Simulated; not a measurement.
The numbers below are computed, except where a source is named.
Mt I, configuration [Rn] 5f14 6d7 7s2 (a chosen configuration; the ground configuration is not known). Level of theory: Dirac Kohn-Sham, LDA (Slater exchange, Perdew-Wang correlation), spin-unpolarised, spherical densities, point nucleus; open shells fill j = l - 1/2 first (a radial shooting solver on a logarithmic mesh with Libxc functionals).

Normalised radial functions P(r) = r R(r) (large component), r in bohr:

```
   r/bohr * 5f7/2, o 7s1/2, + 6d5/2 (the largest magnitude, 1.23, reaches the edge; | marks zero, & curves that meet)
 0.001382                             &o
 0.001609                             &o
 0.001888                             &o
 0.002198                             &o
 0.002579                             &o
 0.003003                             &o
 0.003524                             &o
 0.004135                             &o
 0.004814                             &o
 0.005649                             &o
 0.006577                             &o
 0.007718                             &o
 0.008985                             &
  0.01054                             &
  0.01227                             &
   0.0144                            o&
  0.01677                            o&
  0.01968                           o *+
  0.02291                           o *+
  0.02688                           o *+
  0.03155                           o * +
  0.03673                            o|*+
   0.0431                            o|* +
  0.05018                             o *+
  0.05888                             |o *+
  0.06855                             | o &
  0.08044                             |  o+ *
  0.09365                             | o+    *
   0.1099                             |o+       *
   0.1279                            o+            *
   0.1501                           & |              *
   0.1762                         &   |              *
   0.2051                        + o  |              *
   0.2407                        +  o |          *
   0.2802                          +  |o    *
   0.3288                           * |+  o
   0.3828                   *         |   +o
   0.4492           *                 |   o  +
    0.523     *                       |o      +
   0.6137  *                       o  |     +
   0.7145  *                   o      | +
   0.8384     *               o    +  |
   0.9761         *           + o     |
    1.145              * +           o|
    1.344             +     *         |    o
    1.565            +         *      |         o
    1.836             +           *   |             o
    2.138               +           * |              o
    2.509                 +          *|              o
    2.921                   +         *            o
    3.427                      +      *          o
     3.99                        +    *       o
    4.682                          +  *    o
    5.451                           + *  o
    6.397                            +* o
    7.447                            +*o
    8.739                             &
```

5f7/2: eigenvalue -46.530 eV, 1 radial node at r = 0.319 bohr, <r> = 0.789 bohr, 90 % of the charge inside 1.20 bohr. 7s1/2: eigenvalue -8.319 eV, 6 radial nodes at r = 0.0108, 0.0470, 0.122, 0.264, 0.540, 1.18 bohr, <r> = 2.69 bohr, 90 % of the charge inside 3.96 bohr. 6d5/2: eigenvalue -5.051 eV, 3 radial nodes at r = 0.126, 0.321, 0.768 bohr, <r> = 2.09 bohr, 90 % of the charge inside 3.27 bohr.

Run time: the run behind this took 0.24 s on one thread (processor not recorded).
